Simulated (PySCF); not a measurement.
PySCF input for C5H4F2, SMILES C1(F)(C=CC=C1)F, r2SCAN/def2-TZVP. The structure is a stationary point at PBE0-D3(BJ)/def2-SVP. One conformer was computed; it need not be the lowest.

```python
import numpy as np
from pyscf import gto, scf, dft, lo
from pyscf.data import radii
from pyscf.prop.polarizability import rks as pol

mol = gto.M(
    atom='''
    F     1.08488478    0.00000001   -1.39338290
    C     0.00000000   -0.00000000   -0.58151293
    F    -1.08488478   -0.00000001   -1.39338290
    C    -0.00000001    1.19429827    0.35176507
    C    -0.00000000    0.74417024    1.61120590
    C     0.00000000   -0.74417025    1.61120589
    C     0.00000001   -1.19429828    0.35176506
    H    -0.00000001    2.22255066   -0.00832641
    H    -0.00000001    1.35460745    2.51548553
    H     0.00000001   -1.35460744    2.51548552
    H     0.00000001   -2.22255065   -0.00832641
    ''',
    basis='def2-TZVP',
    charge=0,
    spin=0,
    symmetry=True,
    max_memory=1600,
    verbose=4,
)
mf = dft.RKS(mol, xc='r2scan').density_fit(auxbasis='def2-universal-jkfit')
mf.grids.level = 4
mf.conv_tol = 1e-10
mf.max_cycle = 100
mf.kernel()
mf.analyze()

# [left out here: the lines that compute and print the populations, bond orders and multipoles]
```

Output:

```
PySCF version 2.14.0

[INPUT] verbose = 4
[INPUT] num. atoms = 11
[INPUT] num. electrons = 52
[INPUT] charge = 0
[INPUT] spin (= nelec alpha-beta = 2S) = 0
[INPUT] symmetry True subgroup None
[INPUT] Mole.unit = angstrom
[INPUT] Symbol           X                Y                Z      unit          X                Y                Z       unit  Magmom
[INPUT]  1 F      1.084884780000   0.000000010000  -1.393382900000 AA    2.050135110909   0.000000018897  -2.633112067652 Bohr   0.0
[INPUT]  2 C      0.000000000000   0.000000000000  -0.581512930000 AA    0.000000000000   0.000000000000  -1.098900175593 Bohr   0.0
[INPUT]  3 F     -1.084884780000  -0.000000010000  -1.393382900000 AA   -2.050135110909  -0.000000018897  -2.633112067652 Bohr   0.0
[INPUT]  4 C     -0.000000010000   1.194298270000   0.351765070000 AA   -0.000000018897   2.256896641342   0.664739642488 Bohr   0.0
[INPUT]  5 C      0.000000000000   0.744170240000   1.611205900000 AA    0.000000000000   1.406277943652   3.044737881283 Bohr   0.0
[INPUT]  6 C      0.000000000000  -0.744170250000   1.611205890000 AA    0.000000000000  -1.406277962549   3.044737862386 Bohr   0.0
[INPUT]  7 C      0.000000010000  -1.194298280000   0.351765060000 AA    0.000000018897  -2.256896660239   0.664739623591 Bohr   0.0
[INPUT]  8 H     -0.000000010000   2.222550660000  -0.008326410000 AA   -0.000000018897   4.200012045371  -0.015734634501 Bohr   0.0
[INPUT]  9 H     -0.000000010000   1.354607450000   2.515485530000 AA   -0.000000018897   2.559837086795   4.753578722006 Bohr   0.0
[INPUT] 10 H      0.000000010000  -1.354607440000   2.515485520000 AA    0.000000018897  -2.559837067898   4.753578703109 Bohr   0.0
[INPUT] 11 H      0.000000010000  -2.222550650000  -0.008326410000 AA    0.000000018897  -4.200012026474  -0.015734634501 Bohr   0.0

nuclear repulsion = 294.857731302394
point group symmetry = C2v
symmetry origin: [ 0.00000000e+00 -3.63408874e-09 -1.09022656e-09]
[...]
 ** Mulliken pop on meta-lowdin orthogonal AOs  **
 ** Mulliken pop  **
pop of  0 F 1s            1.99996
pop of  0 F 2s            1.84508
pop of  0 F 3s            0.00465
pop of  0 F 4s            0.00059
pop of  0 F 5s            0.00003
pop of  0 F 2px           1.68766
pop of  0 F 2py           1.95423
pop of  0 F 2pz           1.77428
pop of  0 F 3px           0.00220
pop of  0 F 3py           0.00356
pop of  0 F 3pz           0.00236
pop of  0 F 4px           0.00034
pop of  0 F 4py           0.00026
pop of  0 F 4pz           0.00025
pop of  0 F 3dxy          0.00085
pop of  0 F 3dyz          0.00057
pop of  0 F 3dz^2         0.00102
pop of  0 F 3dxz          0.00309
pop of  0 F 3dx2-y2       0.00161
pop of  0 F 4dxy          0.00010
pop of  0 F 4dyz          0.00007
pop of  0 F 4dz^2         0.00012
pop of  0 F 4dxz          0.00037
pop of  0 F 4dx2-y2       0.00018
pop of  0 F 4f-3          0.00002
pop of  0 F 4f-2          0.00004
pop of  0 F 4f-1          0.00001
pop of  0 F 4f+0          0.00004
pop of  0 F 4f+1          0.00008
pop of  0 F 4f+2          0.00011
pop of  0 F 4f+3          0.00004
pop of  1 C 1s            1.99992
pop of  1 C 2s            0.92567
pop of  1 C 3s            0.00780
pop of  1 C 4s            0.00028
pop of  1 C 5s            0.00011
pop of  1 C 2px           0.64405
pop of  1 C 2py           1.02591
pop of  1 C 2pz           0.78626
pop of  1 C 3px           0.01023
pop of  1 C 3py           0.00707
pop of  1 C 3pz           0.00957
pop of  1 C 4px           0.00039
pop of  1 C 4py           0.00030
pop of  1 C 4pz           0.00021
pop of  1 C 3dxy          0.00410
pop of  1 C 3dyz          0.00432
pop of  1 C 3dz^2         0.00294
pop of  1 C 3dxz          0.00306
pop of  1 C 3dx2-y2       0.00356
pop of  1 C 4dxy          0.00010
pop of  1 C 4dyz          0.00022
pop of  1 C 4dz^2         0.00044
pop of  1 C 4dxz          0.00069
pop of  1 C 4dx2-y2       0.00059
pop of  1 C 4f-3          0.00009
pop of  1 C 4f-2          0.00031
pop of  1 C 4f-1          0.00011
pop of  1 C 4f+0          0.00004
pop of  1 C 4f+1          0.00046
pop of  1 C 4f+2          0.00162
pop of  1 C 4f+3          0.00014
pop of  2 F 1s            1.99996
pop of  2 F 2s            1.84508
pop of  2 F 3s            0.00465
pop of  2 F 4s            0.00059
pop of  2 F 5s            0.00003
pop of  2 F 2px           1.68766
pop of  2 F 2py           1.95423
pop of  2 F 2pz           1.77428
pop of  2 F 3px           0.00220
pop of  2 F 3py           0.00356
pop of  2 F 3pz           0.00236
pop of  2 F 4px           0.00034
pop of  2 F 4py           0.00026
pop of  2 F 4pz           0.00025
pop of  2 F 3dxy          0.00085
pop of  2 F 3dyz          0.00057
pop of  2 F 3dz^2         0.00102
pop of  2 F 3dxz          0.00309
pop of  2 F 3dx2-y2       0.00161
pop of  2 F 4dxy          0.00010
pop of  2 F 4dyz          0.00007
pop of  2 F 4dz^2         0.00012
pop of  2 F 4dxz          0.00037
pop of  2 F 4dx2-y2       0.00018
pop of  2 F 4f-3          0.00002
pop of  2 F 4f-2          0.00004
pop of  2 F 4f-1          0.00001
pop of  2 F 4f+0          0.00004
pop of  2 F 4f+1          0.00008
pop of  2 F 4f+2          0.00011
pop of  2 F 4f+3          0.00004
pop of  3 C 1s            1.99991
pop of  3 C 2s            1.01778
pop of  3 C 3s            0.00396
pop of  3 C 4s            0.00062
pop of  3 C 5s            0.00008
pop of  3 C 2px           1.01497
pop of  3 C 2py           1.06596
pop of  3 C 2pz           1.03323
pop of  3 C 3px           0.00440
pop of  3 C 3py           0.00381
pop of  3 C 3pz           0.00611
pop of  3 C 4px           0.00016
pop of  3 C 4py           0.00064
pop of  3 C 4pz           0.00080
pop of  3 C 3dxy          0.00080
pop of  3 C 3dyz          0.00155
pop of  3 C 3dz^2         0.00117
pop of  3 C 3dxz          0.00100
pop of  3 C 3dx2-y2       0.00212
pop of  3 C 4dxy          0.00026
pop of  3 C 4dyz          0.00037
pop of  3 C 4dz^2         0.00050
pop of  3 C 4dxz          0.00024
pop of  3 C 4dx2-y2       0.00024
pop of  3 C 4f-3          0.00070
pop of  3 C 4f-2          0.00006
pop of  3 C 4f-1          0.00046
pop of  3 C 4f+0          0.00058
pop of  3 C 4f+1          0.00014
pop of  3 C 4f+2          0.00060
pop of  3 C 4f+3          0.00029
pop of  4 C 1s            1.99991
pop of  4 C 2s            1.00701
pop of  4 C 3s            0.00371
pop of  4 C 4s            0.00043
pop of  4 C 5s            0.00007
pop of  4 C 2px           0.96513
pop of  4 C 2py           1.01818
pop of  4 C 2pz           1.08785
pop of  4 C 3px           0.00176
pop of  4 C 3py           0.00464
pop of  4 C 3pz           0.00434
pop of  4 C 4px           0.00016
pop of  4 C 4py           0.00042
pop of  4 C 4pz           0.00088
pop of  4 C 3dxy          0.00103
pop of  4 C 3dyz          0.00074
pop of  4 C 3dz^2         0.00211
pop of  4 C 3dxz          0.00078
pop of  4 C 3dx2-y2       0.00164
pop of  4 C 4dxy          0.00001
pop of  4 C 4dyz          0.00071
pop of  4 C 4dz^2         0.00016
pop of  4 C 4dxz          0.00010
pop of  4 C 4dx2-y2       0.00020
pop of  4 C 4f-3          0.00039
pop of  4 C 4f-2          0.00003
pop of  4 C 4f-1          0.00098
pop of  4 C 4f+0          0.00039
pop of  4 C 4f+1          0.00017
pop of  4 C 4f+2          0.00038
pop of  4 C 4f+3          0.00021
pop of  5 C 1s            1.99991
pop of  5 C 2s            1.00701
pop of  5 C 3s            0.00371
pop of  5 C 4s            0.00043
pop of  5 C 5s            0.00007
pop of  5 C 2px           0.96513
pop of  5 C 2py           1.01818
pop of  5 C 2pz           1.08785
pop of  5 C 3px           0.00176
pop of  5 C 3py           0.00464
pop of  5 C 3pz           0.00434
pop of  5 C 4px           0.00016
pop of  5 C 4py           0.00042
pop of  5 C 4pz           0.00088
pop of  5 C 3dxy          0.00103
pop of  5 C 3dyz          0.00074
pop of  5 C 3dz^2         0.00211
pop of  5 C 3dxz          0.00078
pop of  5 C 3dx2-y2       0.00164
pop of  5 C 4dxy          0.00001
pop of  5 C 4dyz          0.00071
pop of  5 C 4dz^2         0.00016
pop of  5 C 4dxz          0.00010
pop of  5 C 4dx2-y2       0.00020
pop of  5 C 4f-3          0.00039
pop of  5 C 4f-2          0.00003
pop of  5 C 4f-1          0.00098
pop of  5 C 4f+0          0.00039
pop of  5 C 4f+1          0.00017
pop of  5 C 4f+2          0.00038
pop of  5 C 4f+3          0.00021
pop of  6 C 1s            1.99991
pop of  6 C 2s            1.01778
pop of  6 C 3s            0.00396
pop of  6 C 4s            0.00062
pop of  6 C 5s            0.00008
pop of  6 C 2px           1.01497
pop of  6 C 2py           1.06596
pop of  6 C 2pz           1.03323
pop of  6 C 3px           0.00440
pop of  6 C 3py           0.00381
pop of  6 C 3pz           0.00611
pop of  6 C 4px           0.00016
pop of  6 C 4py           0.00064
pop of  6 C 4pz           0.00080
pop of  6 C 3dxy          0.00080
pop of  6 C 3dyz          0.00155
pop of  6 C 3dz^2         0.00117
pop of  6 C 3dxz          0.00100
pop of  6 C 3dx2-y2       0.00212
pop of  6 C 4dxy          0.00026
pop of  6 C 4dyz          0.00037
pop of  6 C 4dz^2         0.00050
pop of  6 C 4dxz          0.00024
pop of  6 C 4dx2-y2       0.00024
pop of  6 C 4f-3          0.00070
pop of  6 C 4f-2          0.00006
pop of  6 C 4f-1          0.00046
pop of  6 C 4f+0          0.00058
pop of  6 C 4f+1          0.00014
pop of  6 C 4f+2          0.00060
pop of  6 C 4f+3          0.00029
pop of  7 H 1s            0.85034
pop of  7 H 2s            0.00594
pop of  7 H 3s            0.00282
pop of  7 H 2px           0.00031
pop of  7 H 2py           0.00070
pop of  7 H 2pz           0.00012
pop of  8 H 1s            0.85822
pop of  8 H 2s            0.00566
pop of  8 H 3s            0.00270
pop of  8 H 2px           0.00024
pop of  8 H 2py           0.00034
pop of  8 H 2pz           0.00050
pop of  9 H 1s            0.85822
pop of  9 H 2s            0.00566
pop of  9 H 3s            0.00270
pop of  9 H 2px           0.00024
pop of  9 H 2py           0.00034
pop of  9 H 2pz           0.00050
pop of  10 H 1s           0.85034
pop of  10 H 2s           0.00594
pop of  10 H 3s           0.00282
pop of  10 H 2px          0.00031
pop of  10 H 2py          0.00070
pop of  10 H 2pz          0.00012
 [note: PySCF takes these on meta-Lowdin orbitals]
 ** Mulliken atomic charges  **
charge of    0F =     -0.28377
charge of    1C =      0.55944
charge of    2F =     -0.28377
charge of    3C =     -0.16350
charge of    4C =     -0.10454
charge of    5C =     -0.10454
charge of    6C =     -0.16350
charge of    7H =      0.13975
charge of    8H =      0.13234
charge of    9H =      0.13234
charge of   10H =      0.13975
Dipole moment(X, Y, Z, Debye): -0.00000,  0.00000,  2.34179
Mulliken charges [-0.1985  0.6441 -0.1985 -0.3172 -0.0758 -0.0758 -0.3172  0.1403  0.1291
  0.1291  0.1403] spin [0. 0. 0. 0. 0. 0. 0. 0. 0. 0. 0.]
lowdin charges [ 0.1819 -0.4838  0.1819 -0.1062 -0.1183 -0.1183 -0.1062  0.1437  0.1408
  0.1408  0.1437] spin [0. 0. 0. 0. 0. 0. 0. 0. 0. 0. 0.]
meta_lowdin charges [-0.2838  0.5594 -0.2838 -0.1635 -0.1045 -0.1045 -0.1635  0.1398  0.1323
  0.1323  0.1398] spin [0. 0. 0. 0. 0. 0. 0. 0. 0. 0. 0.]
IAO charges [-0.293   0.5779 -0.293  -0.1939 -0.1356 -0.1356 -0.1939  0.1705  0.163
  0.163   0.1705] spin [0. 0. 0. 0. 0. 0. 0. 0. 0. 0. 0.]
bond order F1-C2: Mayer 1.057, Wiberg (Lowdin) 1.693
bond order C2-F3: Mayer 1.057, Wiberg (Lowdin) 1.693
bond order F1-C4: Mayer 0.002, Wiberg (Lowdin) 0.102
bond order C2-C4: Mayer 0.926, Wiberg (Lowdin) 1.085
bond order F3-C4: Mayer 0.002, Wiberg (Lowdin) 0.102
bond order C2-C5: Mayer -0.001, Wiberg (Lowdin) 0.258
bond order C4-C5: Mayer 1.923, Wiberg (Lowdin) 1.970
bond order C2-C6: Mayer -0.001, Wiberg (Lowdin) 0.258
bond order C4-C6: Mayer -0.018, Wiberg (Lowdin) 0.259
bond order C5-C6: Mayer 0.957, Wiberg (Lowdin) 1.198
bond order F1-C7: Mayer 0.002, Wiberg (Lowdin) 0.102
bond order C2-C7: Mayer 0.926, Wiberg (Lowdin) 1.085
bond order F3-C7: Mayer 0.002, Wiberg (Lowdin) 0.102
bond order C4-C7: Mayer 0.190, Wiberg (Lowdin) 0.223
bond order C5-C7: Mayer -0.018, Wiberg (Lowdin) 0.259
bond order C6-C7: Mayer 1.923, Wiberg (Lowdin) 1.970
bond order C4-H8: Mayer 0.949, Wiberg (Lowdin) 0.846
bond order C5-H8: Mayer 0.006, Wiberg (Lowdin) 0.102
bond order C4-H9: Mayer 0.015, Wiberg (Lowdin) 0.104
bond order C5-H9: Mayer 0.951, Wiberg (Lowdin) 0.848
bond order C6-H10: Mayer 0.951, Wiberg (Lowdin) 0.848
bond order C7-H10: Mayer 0.015, Wiberg (Lowdin) 0.104
bond order C6-H11: Mayer 0.006, Wiberg (Lowdin) 0.102
bond order C7-H11: Mayer 0.949, Wiberg (Lowdin) 0.846
dipole / D [0.     0.     2.3418] traceless quadrupole (Buckingham) / D A [[-7.4009 -0.      0.    ]
 [-0.      5.927   0.    ]
 [ 0.      0.      1.4739]]
ESP charges [-0.2546  0.7556 -0.2546 -0.4064 -0.057  -0.057  -0.4064  0.2008  0.1394
  0.1394  0.2008]
Isotropic polarizability 54.1830923114
Polarizability anisotropy 24.4006766153
```

The calculation finished and met its thresholds.
